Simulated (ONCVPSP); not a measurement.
# Building the ONCV potential for Ga (PBE, scalar-relativistic).

ONCVPSP 4.0.1 was run on this input:

```
# ATOM AND REFERENCE CONFIGURATION
# atsym  z   nc   nv     iexc    psfile
  Ga 31.00    3    5        4      upf
#
#   n    l    f
    1    0    2.00
    2    0    2.00
    2    1    6.00
    3    0    2.00
    3    1    6.00
    3    2   10.00
    4    0    1.75
    4    1    1.25
#
# PSEUDOPOTENTIAL AND OPTIMIZATION
# lmax
    2
#
#   l,   rc,      ep,       ncon, nbas, qcut
    0    1.00    0.00    4    9   13.20
    1    1.15    0.00    4    7   14.10
    2    0.85    0.00    5   10   17.10
#
# LOCAL POTENTIAL
# lloc, lpopt,  rc(5),   dvloc0
    4    3    0.60    4.00
#
# VANDERBILT-KLEINMAN-BYLANDER PROJECTORs
# l, nproj, debl
    0    2    2.80
    1    2    3.90
    2    2    2.70
#
# MODEL CORE CHARGE
# icmod, fcfact, rcfact
    1    0.20    0.00
#
# LOG DERIVATIVE ANALYSIS
# epsh1, epsh2, depsh
   -7.00    5.00    0.04
#
# OUTPUT GRID
# rlmax, drl
    6.00    0.01
#
# TEST CONFIGURATIONS
# ncnf
    4
# nvcnf
#   n    l    f
    5
    3    0    2.00
    3    1    6.00
    3    2   10.00
    4    0    2.00
    4    1    1.00
#
    5
    3    0    2.00
    3    1    6.00
    3    2   10.00
    4    0    2.00
    4    1    0.00
#
    5
    3    0    2.00
    3    1    6.00
    3    2   10.00
    4    0    1.00
    4    1    0.00
#
    5
    3    0    2.00
    3    1    6.00
    3    2   10.00
    4    0    0.00
    4    1    0.00
#
```

Command:

```bash
oncvpsp.x < Ga.dat > Ga.out
```

The program printed (shortened: citation, most of the input echo, consistency checks and plot data are left out):

```
ONCVPSP  (Optimized Norm-Conservinng Vanderbilt PSeudopotential)
scalar-relativistic version 4.0.1

#   n    l    f        energy (Ha)
    1    0    2.00    -3.7596299E+02
    2    0    2.00    -4.6407468E+01
    2    1    6.00    -4.0399411E+01
    3    0    2.00    -5.4621266E+00
    3    1    6.00    -3.6516038E+00
    3    2   10.00    -7.2202106E-01
    4    0    1.75    -3.3962037E-01
    4    1    1.25    -1.0228636E-01

Reference configufation results
  iterations    30
  all-electron total energy (Ha)   -1.94387887D+03

Begin loop to  construct optimized pseudo wave functions
and semi-local pseudopoentials for all angular momenta

Calculating optimized projector #   1

 for l=   0

    Fraction of norm inside rc  0.912816
    Optimizing pswf for qcut=  13.21 a_B^-1,  ecut=  87.25 Ha
    Residual kinetic energy error=  9.62D-07 Ha

    Energy error per electron        Cutoff
         Ha          eV             Ha
         0.01000     0.27211       47.47
         0.00100     0.02721       60.94
         0.00010     0.00272       71.21
         0.00001     0.00027       79.21

Calculating optimized projector #   2

 for l=   0

    Fraction of norm inside rc  0.036049
    Optimizing pswf for qcut=  13.21 a_B^-1,  ecut=  87.25 Ha
    Residual kinetic energy error=  5.02D-07 Ha

    Energy error per electron        Cutoff
         Ha          eV             Ha
         0.01000     0.27211       33.27
         0.00100     0.02721       52.35
         0.00010     0.00272       65.99
         0.00001     0.00027       76.15

Calculating optimized projector #   1

 for l=   1

    Fraction of norm inside rc  0.939674
    Optimizing pswf for qcut=  14.09 a_B^-1,  ecut=  99.22 Ha
    Residual kinetic energy error=  2.57D-08 Ha

    Energy error per electron        Cutoff
         Ha          eV             Ha
         0.01000     0.27211       45.35
         0.00100     0.02721       57.68
         0.00010     0.00272       68.31
         0.00001     0.00027       77.84

Calculating optimized projector #   2

 for l=   1

    Fraction of norm inside rc  0.020143
    Optimizing pswf for qcut=  14.09 a_B^-1,  ecut=  99.22 Ha
    Residual kinetic energy error=  4.68D-10 Ha

    Energy error per electron        Cutoff
         Ha          eV             Ha
         0.01000     0.27211       27.39
         0.00100     0.02721       41.19
         0.00010     0.00272       54.18
         0.00001     0.00027       65.50

   Wellstate for l =  2  n =  5
     eigenvalue =   1.9780
     asymptotic potential =   2.4780
     half-point radius =  3.3926

Calculating optimized projector #   1

 for l=   2

    Fraction of norm inside rc  0.636047
    Optimizing pswf for qcut=  17.10 a_B^-1,  ecut= 146.16 Ha
    Residual kinetic energy error=  1.18D-04 Ha

    Energy error per electron        Cutoff
         Ha          eV             Ha
         0.01000     0.27211      111.05
         0.00100     0.02721      129.65
         0.00010     0.00272      150.38
         0.00001     0.00027      484.64

Calculating optimized projector #   2

 for l=   2

    Fraction of norm inside rc  0.043380
    Optimizing pswf for qcut=  17.10 a_B^-1,  ecut= 146.16 Ha
    Residual kinetic energy error=  3.15D-05 Ha

    Energy error per electron        Cutoff
         Ha          eV             Ha
         0.01000     0.27211       93.72
         0.00100     0.02721      118.83
         0.00010     0.00272      137.44
         0.00001     0.00027      185.94

Construct Vanderbilt / Kleinmman-Bylander projectors

B matrix Hermiticity error, ll=   0
   1   2    7.8261E-04

  Orthonormal projector coefficients  2.4275E+01  4.2646E+00

B matrix Hermiticity error, ll=   1
   1   2    3.2124E-04

  Orthonormal projector coefficients  7.1791E+00  1.4970E+00

B matrix Hermiticity error, ll=   2
   1   2   -3.4873E-04

  Orthonormal projector coefficients -2.0496E+01 -4.9919E+00

Model core correction analysis
  based on d2Exc/dn_idn_j

d2excae - all-electron derivatives

   -4.507019D-02   -4.190178D-02   -3.184835D-02   -1.686558D-03
   -7.591065D-04
   -4.194851D-02   -4.038922D-02   -3.106980D-02   -1.575021D-03
   -7.241419D-04
   -3.207527D-02   -3.127925D-02   -2.809204D-02   -1.301911D-03
   -5.459365D-04
   -1.995736D-03   -1.949281D-03   -1.733574D-03   -1.796979D-04
   -4.935699D-05
   -8.476580D-04   -8.331487D-04   -6.784095D-04   -6.143155D-05
   -2.249188D-05

d2excps - pseudofunction derivatives with no core correction

   -4.611213D-02   -4.271675D-02   -3.546185D-02   -1.866812D-03
   -8.286813D-04
   -4.276338D-02   -4.091622D-02   -3.457277D-02   -1.658407D-03
   -7.562239D-04
   -3.568870D-02   -3.478205D-02   -3.030771D-02   -1.503381D-03
   -6.484030D-04
   -2.175626D-03   -2.032558D-03   -1.934968D-03   -1.956654D-04
   -5.419965D-05
   -9.171954D-04   -8.651954D-04   -7.808489D-04   -6.627359D-05
   -2.390840D-05

rms 2nd derivative error    1.529029E-03

Polynomial model core charge

d2excps - pseudofunction derivatives with core correction

   -4.131005D-02   -4.010569D-02   -3.388615D-02   -1.488857D-03
   -7.247475D-04
   -4.015228D-02   -3.927795D-02   -3.343255D-02   -1.448038D-03
   -6.897379D-04
   -3.411277D-02   -3.364183D-02   -2.939447D-02   -1.375582D-03
   -6.025303D-04
   -1.797905D-03   -1.822179D-03   -1.807161D-03   -1.665879D-04
   -4.611279D-05
   -8.132569D-04   -7.987062D-04   -7.349734D-04   -5.818655D-05
   -2.133383D-05

rms 2nd derivative error    1.313367E-03

Pseudoatom total energy -258.838910

Diagnostic tests using Vanderbilt-Kleinman-Bylander pseudopotentials
  1 or more projectors used as specified by nproj input data

   l    rcore       rmatch      e in        delta e   norm test  slope test

   0   1.0020346   1.0324586  -5.4621266   0.0000073   1.0002767   1.0002715
   0   1.0020346   1.0324586  -0.3396204   0.0000166   1.0000908   1.0000748

   1   1.1567361   1.1918571  -3.6516038   0.0000197   1.0002368   1.0002430
   1   1.1567361   1.1918571  -0.1022864   0.0000079   1.0000916   1.0000707

   2   0.8525842   0.8784705  -0.7220211  -0.0000184   1.0001945   1.0002014
   2   0.8525842   0.8784705   1.9779789  -0.0000422   1.0004948   1.0004948

 Testing for bound ghosts
   n   l    E NL Schr. Eq   E Basis Diag.   E Cutoff

   1   0       -5.462119       -5.462109    348.60
   2   0       -0.339604       -0.053505    348.60

   2   1       -3.651584       -3.651568    167.40
   3   1       -0.102279        0.187223    167.40

   3   2       -0.722039       -0.703128    762.09

 Testing for highly-localized positive-energy ghosts
       l    <radius>/rc     E Basis Diag.   E Cutoff

Test configuration 0

   n   l     f        eae           eps        diff
   1   0  2.0000 -375.96299114
   2   0  2.0000  -46.40746776
   2   1  6.0000  -40.39941071
   3   0  2.0000   -5.46212656   -5.46211928    7.29D-06
   3   1  6.0000   -3.65160384   -3.65158412    1.97D-05
   3   2 10.0000   -0.72202106   -0.72203949   -1.84D-05
   4   0  1.7500   -0.33962037   -0.33960376    1.66D-05
   4   1  1.2500   -0.10228636   -0.10227851    7.85D-06

    Total energies and differences
      AE_ref= -1.94387887D+03  AE_tst= -1.94387887D+03  dif=  0.00D+00
      PS_ref= -2.58838910D+02  PS_tst= -2.58838910D+02  dif=  9.09D-13
      PSP excitation error= -9.09D-13

Test configuration 1

   n   l     f        eae           eps        diff
   1   0  2.0000 -375.94425129
   2   0  2.0000  -46.38958798
   2   1  6.0000  -40.38149478
   3   0  2.0000   -5.44352838   -5.44352529    3.09D-06
   3   1  6.0000   -3.63301169   -3.63300109    1.06D-05
   3   2 10.0000   -0.70391502   -0.70391473    2.90D-07
   4   0  2.0000   -0.32885947   -0.32884422    1.52D-05
   4   1  1.0000   -0.09478380   -0.09477631    7.49D-06

    Total energies and differences
      AE_ref= -1.94387887D+03  AE_tst= -1.94393780D+03  dif= -5.89D-02
      PS_ref= -2.58838910D+02  PS_tst= -2.58897838D+02  dif= -5.89D-02
      PSP excitation error=  3.72D-06

Test configuration 2

   n   l     f        eae           eps        diff
   1   0  2.0000 -376.25088414
   2   0  2.0000  -46.69347132
   2   1  6.0000  -40.68571976
   3   0  2.0000   -5.74784119   -5.74775390    8.73D-05
   3   1  6.0000   -3.93746457   -3.93736909    9.55D-05
   3   2 10.0000   -1.00775638   -1.00777591   -1.95D-05
   4   0  2.0000   -0.60019325   -0.60016488    2.84D-05

    Total energies and differences
      AE_ref= -1.94387887D+03  AE_tst= -1.94372876D+03  dif=  1.50D-01
      PS_ref= -2.58838910D+02  PS_tst= -2.58688787D+02  dif=  1.50D-01
      PSP excitation error= -1.02D-05

Test configuration 3

   n   l     f        eae           eps        diff
   1   0  2.0000 -376.70002363
   2   0  2.0000  -47.13262576
   2   1  6.0000  -41.12570041
   3   0  2.0000   -6.19075951   -6.19054330    2.16D-04
   3   1  6.0000   -4.38038008   -4.38010362    2.76D-04
   3   2 10.0000   -1.44638641   -1.44655242   -1.66D-04
   4   0  1.0000   -0.95804225   -0.95797725    6.50D-05

    Total energies and differences
      AE_ref= -1.94387887D+03  AE_tst= -1.94295231D+03  dif=  9.27D-01
      PS_ref= -2.58838910D+02  PS_tst= -2.57912295D+02  dif=  9.27D-01
      PSP excitation error= -4.88D-05

Test configuration 4

psatom: WARNING lschvkbb convergence error n,l,iter=   3   1   4
ea(ii),et,emin,emax -1.106181E-01 -1.216799E-01 -1.216799E-01 -1.216799E-01
run_config: WARNING for fully non-local PS atom, stg. 1
 WARNING no output for configuration 5
```

The run took about 3.5 s on one core of a shared server CPU.
